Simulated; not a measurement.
A set of 12 reactions (redistribution), with CCSD(T)/CBS values in kJ/mol:

```tsv
reaction	ΔE
`NB(F)Br` + `CC(C)[O][Zn][F]` → `CC(C)OB(N)F` + `[F][Zn][Br]`	-160.5
`NC[CH2][GeH3]` + `O[SiH](O)/C=C\[SiH2]F` → `O[SiH](O)/C=[CH]\[GeH3]` + `NCC[SiH2]F`	9.1
`[NH2][Cd][Br]` + `[NH2][Zn][NH2]` → `[NH2][Cd][NH2]` + `[NH2][Zn][Br]`	21.1
`F[SiH](F)O[SiH2]S` + `O[SiH](O)[SiH3]` → `O[SiH](O)[SiH](F)F` + `[SiH3]O[SiH2]S`	53.2
`[NH2][Mo](=[O])([F])=[S]` + `OB(S)[SiH2][SiH3]` → `[O]=[Mo]([OH])([F])=[S]` + `NB(S)[SiH2][SiH3]`	-5.4
`C[CH2][Al]([NH2])[F]` + `N[Si](N)(F)Cl` → `[NH2][Al]([F])[F]` + `CC[Si](N)(N)Cl`	-35.1
`C=[C](F)[GeH2][CH3]` + `OB[CH2][AlH2]` → `[CH3][GeH2][CH2][AlH2]` + `C=C(F)BO`	-12.9
`C[O][AlH][GeH3]` + `F[SiH2][SiH](F)S` → `F[SiH2][AlH][GeH3]` + `CO[SiH](F)S`	21.4
`[CH3][GaH][Se]C` + `O=C=[N][GaH][Cl]` → `[CH3][GaH][N]=C=O` + `C[Se][GaH][Cl]`	-9.9
`C[CH](C)[SnH3]` + `F[SiH2]S[SiH3]` → `F[SiH2][SnH3]` + `CC(C)S[SiH3]`	71.4
`C[O][Ti]([F])([Cl])[SeH]` + `NB(F)F` → `[F][Ti]([F])([Cl])[SeH]` + `COB(N)F`	16.2
`C[O][AlH][GeH3]` + `N[SiH2][SiH3]` → `[AlH2][GeH3]` + `CO[SiH2][SiH2]N`	64.6
```

Gas-phase electronic energies from the program, PBE0-D4/def2-TZVP geometries. CCSD(T)/CBS adds triple-zeta CCSD(T) − MP2 to the extrapolated MP2 energy (def2 sets, frozen cores). This one scheme is used for every species. Double bonds are as drawn, so ΔE can hold a change between cis and trans. DFT in def2-TZVPP. B3LYP here is the variant with VWN-RPA as its local correlation; programs differ in this. def2 core potentials past Kr. For Br, Cd, Ga, Ge, Mo, Se, Sn, Ti outer-core shells are correlated without core-valence functions, which leaves a few kJ/mol of doubt a bond. Scalar relativity is left out up to krypton. Each species was taken in one conformer, which may not be the lowest.

Question: Give the mean, mean absolute and largest difference (level minus CCSD(T)/CBS, kJ/mol) for: r2SCAN-D4, PBE0-D4, ωB97X-V, ωB97M-V, B2PLYP, PBE, PBE0, B3LYP, HF/def2-TZVPP, MP2/def2-TZVPP, CCSD(T)/def2-TZVPP, MP2/def2-QZVPP, MP2/CBS(def2), CCSD/CBS(def2). (Estimate.)

Answer: Computed: 
```csv
level,mean,mean absolute,largest
r2SCAN-D4,0.0,4.1,-11.3
PBE0-D4,-1.3,2.9,-9.6
ωB97X-V,-1.5,3.7,-12.1
ωB97M-V,-0.8,2.9,-11.4
B2PLYP,0.6,2.8,4.8
PBE,0.1,6.0,17.8
PBE0,-1.1,3.3,-10.1
B3LYP,-0.4,4.6,9.8
HF/def2-TZVPP,-4.0,8.6,-41.6
MP2/def2-TZVPP,2.4,3.6,12.6
CCSD(T)/def2-TZVPP,0.9,1.6,6.6
MP2/def2-QZVPP,1.8,3.1,8.5
MP2/CBS(def2),1.5,2.9,7.0
CCSD/CBS(def2),-0.8,1.6,-7.3
```

The largest T1 diagnostic in the set is 0.025, for `[O]=[Mo]([OH])([F])=[S]` (customary mark 0.02).

CCSD(T)/CBS is a level of theory with its own doubt, and the functionals carry their triple-zeta basis error, so these figures describe this set and don't rank the functionals.

Wall times of runs on species here (3 to 16 atoms): PBE0-D4/def2-TZVPP single point (47 runs), 1.1 to 11 s each on 2 to 4 threads, plus one NVIDIA H100 GPU for 7 of the runs; B97M-V/def2-TZVPP single point (30 runs), 2.7 to 15 s each on 2 to 4 threads, plus one NVIDIA H100 GPU for one of the runs; CCSD(T)/def2-QZVPP single point (4 runs), 13 to 33 s each on one NVIDIA H100 GPU, with 2 threads; PBE0-D4/def2-TZVP vibrational analysis (29 runs), 21 s to 8.5 min each on 2 to 4 threads, plus one NVIDIA H100 GPU for 3 of the runs. They ran on various AMD EPYC, Arm Neoverse and Intel Xeon processors (where recorded). Some hosts and some GPUs were shared, so the times are rough. The program was a development build.
